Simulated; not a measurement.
Valence configurations of neutral tennessine (all share [Rn]). All-electron calculation, Dirac Kohn-Sham, PBE, spin-unpolarised, spherical densities, finite nucleus; open shells fill j = l - 1/2 first; Fermi nuclear charge, rms radius 6.13 fm (estimated from 0.836 A^(1/3) + 0.57 fm). Program: a radial shooting solver on a logarithmic mesh with Libxc functionals. Energies are relative to 5f14 6d10 7s2 7p5; eigenvalues in eV.

[
 {"valence": "5f14 6d10 7s2 7p5", "E (eV)": "0.000", "e(5f5/2)": "-141.86", "e(5f7/2)": "-132.71", "e(6d3/2)": "-33.500", "e(6d5/2)": "-27.274", "e(7p1/2)": "-12.134"},
 {"valence": "5f13.5 6d10 7s2 7p5.5", "E (eV)": "65.540", "e(5f5/2)": "-148.28", "e(5f7/2)": "-139.04", "e(6d3/2)": "-36.281", "e(6d5/2)": "-29.792", "e(7p1/2)": "-13.192"},
 {"valence": "5f13 6d10 7s2 7p6", "E (eV)": "134.01", "e(5f5/2)": "-154.73", "e(5f7/2)": "-145.40", "e(6d3/2)": "-39.069", "e(6d5/2)": "-32.318", "e(7p1/2)": "-14.240"},
 {"valence": "5f14 6d10 7s1 7p6", "E (eV)": "19.402", "e(5f5/2)": "-144.55", "e(5f7/2)": "-135.40", "e(6d3/2)": "-35.878", "e(6d5/2)": "-29.564", "e(7p1/2)": "-13.570"},
 {"valence": "5f14 6d9 7s2 7p6", "E (eV)": "24.052", "e(5f5/2)": "-146.85", "e(5f7/2)": "-137.70", "e(6d3/2)": "-37.294", "e(6d5/2)": "-30.851", "e(7p1/2)": "-14.013"},
 {"valence": "5f14 6d9.5 7s2 7p5.5", "E (eV)": "11.695", "e(5f5/2)": "-144.36", "e(5f7/2)": "-135.21", "e(6d3/2)": "-35.412", "e(6d5/2)": "-29.077", "e(7p1/2)": "-13.085"},
 {"valence": "5f14 6d10 7s1.5 7p5.5", "E (eV)": "9.589", "e(5f5/2)": "-143.22", "e(5f7/2)": "-134.07", "e(6d3/2)": "-34.707", "e(6d5/2)": "-28.437", "e(7p1/2)": "-12.866"}
]

A standard periodic table (an extrapolation for this element) lists [Rn] 5f14 6d10 7s2 7p5 as the ground configuration; this level of theory agrees among the configurations tried. The energies are those of spherical spin-averaged densities, not of single terms.

Timing: 7 timed runs behind this took 0.27 to 0.28 s of wall time each (median 0.28 s), on one thread of Arm Neoverse N1. The hosts were shared with other jobs.
